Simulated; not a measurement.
```yaml
crystal:
  periodic: [false, false, false]
  atoms:
    - {symbol: C, position_ang: [-0.170429, 1.725404, 0.358837]}
    - {symbol: C, position_ang: [0.097975, 0.960167, -0.697427]}
    - {symbol: F, position_ang: [0.314878, 1.582640, -1.880000]}
    - {symbol: B, position_ang: [0.185906, -0.586657, -0.709030]}
    - {symbol: C, position_ang: [-0.024764, -1.470161, 0.551795]}
    - {symbol: H, position_ang: [-0.348872, 1.263709, 1.319732]}
    - {symbol: H, position_ang: [-0.216798, 2.806265, 0.287152]}
    - {symbol: H, position_ang: [0.432827, -1.109949, -1.758033]}
    - {symbol: H, position_ang: [-0.821443, -2.197764, 0.354341]}
    - {symbol: H, position_ang: [0.871629, -2.082329, 0.711873]}
    - {symbol: H, position_ang: [-0.255509, -0.948325, 1.481359]}
basis:
  gaussian: {orbitals: def2-mTZVP}
magnetization: {spin_polarized: true, initial_magnetization: 1}
hamiltonian: {xc: {name: wB97X-V}}
output: {forces: true}
```

```sh
$ dft run in.yaml --threads 4 --pin off --events-out ev --progress --plain --max-ram 10444MiB
```

Shortened log:

```
Error: a molecule whose nuclei and cores have a total charge of 38 cannot have a net charge of 0 together with 1 unpaired electrons
```

Something in this input is off. What?

The number of unpaired electrons doesn't fit the electron count. The program refused the input.
